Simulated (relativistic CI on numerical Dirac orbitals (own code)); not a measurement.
# Og CV: sensitivity of the levels to the model

Base calculation: Dirac-Coulomb-Breit CI, orbitals from a KLI potential per configuration, model QED, unscaled Slater integrals.

Configuration list (outside the closed core [Ne]): 3s2 3p2, 3s2 3p 3d, 3s 3p3, 3s2 3d2, 3p4, 3s 3p2 3d, 3p2 3d2, 3s 3p 3d2, 3p3 3d, 3s2 3d 4s, 3s2 3p 4s, 3s2 3d 4p, 3s2 3p 4p, 3s 3p 3d 4s, 3s2 3p 4d, 3s2 3p 4f. Levels of other configurations are missing.

The lowest level and the first level of each name with at least 55 % of one term (blank where a level has no safe partner in the second run):

```tsv
Level	Base (eV)	Shift (eV)
3s2 3p2 3P_0	0.00	0.00
3s2 3p2 3P_1	4076.65	0.00
3s2 3p2 1D_2	4089.15	0.00
3s2 3p 3d 3F°_2	4469.83	+0.13
3s2 3p2 3P_2	8189.58	0.00
3s2 3p2 1S_0	8226.99	0.00
3s 3p3 3D°_3	8495.34	+0.06
3s 3p3 3P°_0	8511.94	+0.07
3s2 3p 3d 3P°_0	8645.85	+0.12
3s 3p2 3d 5D_0	8842.02	+0.19
3s2 3p 3d 3F°_4	9271.52	+0.14
3s2 3p 3d 3D°_3	9324.12	+0.14
3s2 3p 3d 1P°_1	9346.54	+0.14
3s 3p2 3d 3G_5	9572.02	+0.20
```

At this charge energies of transitions that change n are usually good to better than 1 %, and those within a shell (Δn = 0) to a few per cent.

(1) One thing was changed in a second run, which moved the levels as shown. Which?
A. P86 correlation estimate
B. configuration mixing switched off
C. Breit term removed
D. QED terms removed

Results:

(1) A. P86 correlation estimate. A correlation estimate moves all levels of a configuration together before mixing; mixed levels move by a weighted share.

LS names give the leading component of a level, which can be under half, so a name can repeat, a term be missing and a line seem to break the LS rules.

Cost: of two timed runs behind this, the shorter took 0.91 s of wall time and the longer 0.93 s, on one thread (processor not recorded).
